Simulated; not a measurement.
Relaxation of C₆H₁₂Al₂N₂S₂⁺, that is (Me2Al-mu-NCS)2 with one electron fewer with UKS PBE-D4/def2-SVP.

```sh
$ dft run in.yaml --threads 2 --pin off --events-out ev --progress --plain --max-ram 32768MiB --backend cuda --devices 0, --max-vram 18GiB
```

```yaml
crystal:
  periodic: [false, false, false]
  atoms:
    - {symbol: Al, position_ang: [0.040621, 1.262891, -0.776562]}
    - {symbol: C, position_ang: [-0.668473, 1.211042, -2.604558]}
    - {symbol: C, position_ang: [0.796079, 2.817284, 0.151167]}
    - {symbol: N, position_ang: [-1.225970, 0.314976, 0.452589]}
    - {symbol: C, position_ang: [-2.346225, 0.603409, 0.869101]}
    - {symbol: S, position_ang: [-3.780727, 0.972391, 1.402792]}
    - {symbol: Al, position_ang: [-0.036580, -1.265329, 0.773032]}
    - {symbol: C, position_ang: [0.671648, -1.175639, 2.600004]}
    - {symbol: C, position_ang: [-0.791634, -2.838218, -0.123086]}
    - {symbol: N, position_ang: [1.220773, -0.327487, -0.472930]}
    - {symbol: C, position_ang: [2.333087, -0.624614, -0.904116]}
    - {symbol: S, position_ang: [3.757519, -1.004969, -1.456602]}
    - {symbol: H, position_ang: [-1.512422, 1.922358, -2.731806]}
    - {symbol: H, position_ang: [0.108544, 1.495662, -3.345923]}
    - {symbol: H, position_ang: [-1.038728, 0.202301, -2.880919]}
    - {symbol: H, position_ang: [1.679630, 3.218965, -0.389507]}
    - {symbol: H, position_ang: [0.057922, 3.644480, 0.223816]}
    - {symbol: H, position_ang: [1.121270, 2.569784, 1.182730]}
    - {symbol: H, position_ang: [1.522380, -1.878730, 2.737834]}
    - {symbol: H, position_ang: [1.034758, -0.158114, 2.857174]}
    - {symbol: H, position_ang: [-0.102406, -1.453255, 3.348970]}
    - {symbol: H, position_ang: [-1.667541, -3.238878, 0.430797]}
    - {symbol: H, position_ang: [-1.126668, -2.610210, -1.155983]}
    - {symbol: H, position_ang: [-0.046839, -3.660119, -0.188013]}
basis:
  gaussian: {orbitals: def2-SVP}
total_charge: 1
magnetization: {spin_polarized: true, initial_magnetization: 1}
hamiltonian: {xc: pbe, dispersion: d4}
scf: {lower_state_search: "off"}
output: {orbitals: {seedname: orbitals}}
relax: {f_tol: 0.03, max_steps: 70}
```

It took 19 s on 2 threads of AMD EPYC 7R13 on a shared host and a share (18 GiB) of an NVIDIA H100 80GB HBM3, peak host memory 0.89 GiB.

Positions (Å) and forces (eV/Å) at steps 1, 2, 3, 4 of 4:

```xyz
24
step=1 energy=-44213.2033 eV
Al    0.041    1.263   -0.777   -0.024   -0.290    0.170
C    -0.668    1.211   -2.605   -0.222   -0.006   -0.595
C     0.796    2.817    0.151    0.250    0.512    0.294
N    -1.226    0.315    0.453    0.719   -0.183   -0.264
C    -2.346    0.603    0.869   -0.927    0.240    0.348
S    -3.781    0.972    1.403    0.371   -0.096   -0.139
Al   -0.037   -1.265    0.773   -0.007    0.284   -0.183
C     0.672   -1.176    2.600    0.245    0.012    0.630
C    -0.792   -2.838   -0.123   -0.238   -0.518   -0.282
N     1.221   -0.327   -0.473   -0.730    0.198    0.286
C     2.333   -0.625   -0.904    0.947   -0.251   -0.364
S     3.758   -1.005   -1.457   -0.376    0.100    0.146
H    -1.512    1.922   -2.732    0.032    0.043    0.184
H     0.109    1.496   -3.346    0.111    0.022    0.148
H    -1.039    0.202   -2.881    0.047   -0.047    0.156
H     1.680    3.219   -0.390   -0.033   -0.137   -0.124
H     0.058    3.644    0.224   -0.116   -0.121   -0.096
H     1.121    2.570    1.183   -0.053   -0.157   -0.034
H     1.522   -1.879    2.738   -0.059   -0.021   -0.182
H     1.035   -0.158    2.857   -0.057    0.013   -0.162
H    -0.102   -1.453    3.349   -0.085   -0.015   -0.179
H    -1.668   -3.239    0.431    0.037    0.144    0.122
H    -1.127   -2.610   -1.156    0.054    0.158    0.031
H    -0.047   -3.660   -0.188    0.113    0.117    0.089
24
step=2 energy=-44213.2645 eV
Al    0.039    1.258   -0.774   -0.015   -0.294    0.173
C    -0.668    1.216   -2.608   -0.110    0.041   -0.324
C     0.796    2.823    0.146    0.128    0.304    0.120
N    -1.224    0.315    0.453    0.322   -0.084   -0.120
C    -2.349    0.606    0.872   -0.438    0.114    0.166
S    -3.779    0.974    1.405    0.257   -0.066   -0.096
Al   -0.038   -1.260    0.770    0.002    0.288   -0.183
C     0.672   -1.182    2.602    0.120   -0.038    0.337
C    -0.791   -2.844   -0.120   -0.120   -0.302   -0.114
N     1.217   -0.326   -0.470   -0.316    0.085    0.121
C     2.335   -0.624   -0.903    0.435   -0.115   -0.166
S     3.757   -1.002   -1.452   -0.257    0.068    0.100
H    -1.505    1.941   -2.700    0.050   -0.022    0.058
H     0.133    1.510   -3.321   -0.006   -0.007    0.079
H    -1.033    0.202   -2.868    0.031    0.024    0.064
H     1.673    3.199   -0.423   -0.053   -0.059   -0.010
H     0.033    3.629    0.196    0.002   -0.074   -0.031
H     1.116    2.558    1.175   -0.032   -0.044   -0.053
H     1.516   -1.899    2.705   -0.059    0.027   -0.059
H     1.031   -0.160    2.843   -0.034   -0.034   -0.066
H    -0.126   -1.469    3.322    0.012    0.009   -0.086
H    -1.661   -3.219    0.462    0.052    0.060    0.008
H    -1.121   -2.599   -1.151    0.031    0.045    0.052
H    -0.023   -3.646   -0.163   -0.004    0.074    0.029
24
step=3 energy=-44213.2873 eV
Al    0.037    1.249   -0.769   -0.001   -0.067    0.041
C    -0.666    1.242   -2.622    0.017    0.049    0.011
C     0.796    2.847    0.127   -0.015    0.016   -0.052
N    -1.216    0.313    0.450    0.056   -0.015   -0.020
C    -2.344    0.606    0.873   -0.047    0.012    0.018
S    -3.766    0.975    1.406    0.026   -0.006   -0.010
Al   -0.039   -1.252    0.764    0.003    0.067   -0.041
C     0.671   -1.211    2.616   -0.018   -0.052   -0.015
C    -0.791   -2.868   -0.104    0.015   -0.013    0.049
N     1.207   -0.323   -0.466   -0.055    0.016    0.021
C     2.331   -0.621   -0.897    0.046   -0.012   -0.017
S     3.747   -0.996   -1.441   -0.023    0.006    0.009
H    -1.496    1.976   -2.686    0.020   -0.021   -0.009
H     0.151    1.543   -3.310   -0.028   -0.009    0.011
H    -1.029    0.227   -2.876   -0.003    0.005   -0.012
H     1.664    3.204   -0.465   -0.023   -0.003    0.022
H     0.016    3.636    0.158    0.028   -0.015    0.004
H     1.114    2.580    1.154    0.004    0.012    0.001
H     1.505   -1.939    2.689   -0.018    0.018    0.007
H     1.028   -0.190    2.852    0.005    0.001    0.012
H    -0.143   -1.506    3.310    0.023    0.007   -0.007
H    -1.653   -3.222    0.499    0.021    0.001   -0.022
H    -1.117   -2.618   -1.132   -0.004   -0.012   -0.001
H    -0.006   -3.652   -0.128   -0.027    0.015   -0.003
24
step=4 energy=-44213.2895 eV
Al    0.037    1.245   -0.766    0.001    0.008   -0.004
C    -0.661    1.260   -2.621    0.002   -0.002    0.007
C     0.791    2.858    0.107   -0.003   -0.007   -0.003
N    -1.213    0.313    0.450   -0.016    0.004    0.006
C    -2.342    0.607    0.874    0.020   -0.005   -0.007
S    -3.763    0.975    1.406    0.000    0.000    0.000
Al   -0.039   -1.248    0.762    0.000   -0.007    0.004
C     0.665   -1.233    2.615   -0.003    0.001   -0.009
C    -0.787   -2.876   -0.086    0.002    0.008    0.001
N     1.206   -0.322   -0.465    0.018   -0.004   -0.007
C     2.331   -0.620   -0.895   -0.022    0.006    0.009
S     3.747   -0.994   -1.438    0.000    0.000    0.000
H    -1.487    1.997   -2.681    0.001   -0.001   -0.003
H     0.159    1.565   -3.303   -0.003    0.000   -0.001
H    -1.028    0.250   -2.889   -0.003    0.004   -0.010
H     1.655    3.211   -0.492   -0.002    0.002    0.002
H     0.009    3.643    0.131    0.003    0.001    0.000
H     1.114    2.605    1.136    0.003    0.011    0.000
H     1.495   -1.965    2.682   -0.001    0.000    0.003
H     1.027   -0.217    2.866    0.003   -0.004    0.011
H    -0.151   -1.532    3.304    0.002   -0.001    0.002
H    -1.645   -3.227    0.521    0.001   -0.002   -0.002
H    -1.117   -2.640   -1.117   -0.003   -0.011   -0.001
H     0.000   -3.657   -0.104   -0.003   -0.001    0.000
```
